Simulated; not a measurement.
One start relaxed at several levels (unnamed code in def2-TZVP; PBE unrestricted, r2SCAN unrestricted, B3LYP (VWN5) unrestricted, PBE0 unrestricted): [Al(OSiH3)2]+, multiplicity 1.

```xyz
11

Al     0.0053    -0.0552     0.0377
O     -1.3072     0.1249     0.9156
Si    -2.7745     0.3350     1.8033
H     -2.6584    -0.6458     2.8594
H     -3.8174     0.0762     0.7815
H     -2.7038     1.7337     2.2149
O      1.3267    -0.1779    -0.8967
Si     2.8263    -0.3851    -1.8006
H      2.3654    -1.2095    -2.8586
H      3.7178    -0.8685    -0.8331
H      3.0198     1.0722    -2.2234
```
Charge +1, spin multiplicity 1.

Bonds are judged by distance (1.2 times the sum of covalent radii, 1.32 for bridging hydrogen, 1.5 where pieces are held stiffly; atoms across a flat four-ring of two O, N, S or halogen bridges, and doubly bridged s-block atoms, are not joined).

```
level                                                        first stationary point  lowering from it (kcal/mol)     final structure  point group  Al–O bonds (Å)  O–Si bonds (Å)  Si–H bonds (Å)  lowest mode (cm⁻¹)  rough cost (core-s, shared machine)
------------  ---------------------------------------------------------------------  ---------------------------  ------------------  -----------  --------------  --------------  --------------  ------------------  -----------------------------------
PBE            very flat minimum (lowest mode 4 cm⁻¹; its symmetry is not resolved)                          0.0  same bonds, linear           D3           1.621           1.714           1.485                   4                                  200
r2SCAN         very flat minimum (lowest mode 9 cm⁻¹; its symmetry is not resolved)                          0.0  same bonds, linear           D3           1.610           1.696           1.475                   9                                  400
B3LYP (VWN5)   very flat minimum (lowest mode 6 cm⁻¹; its symmetry is not resolved)                          0.0  same bonds, linear           D3           1.611           1.704           1.472                   6                                  500
PBE0          very flat minimum (lowest mode 14 cm⁻¹; its symmetry is not resolved)                          0.0  same bonds, linear           D3           1.606           1.695           1.476                  14                                  400
```

No other multiplicity that converged ends lower. At the end point <S²> = 0.00.
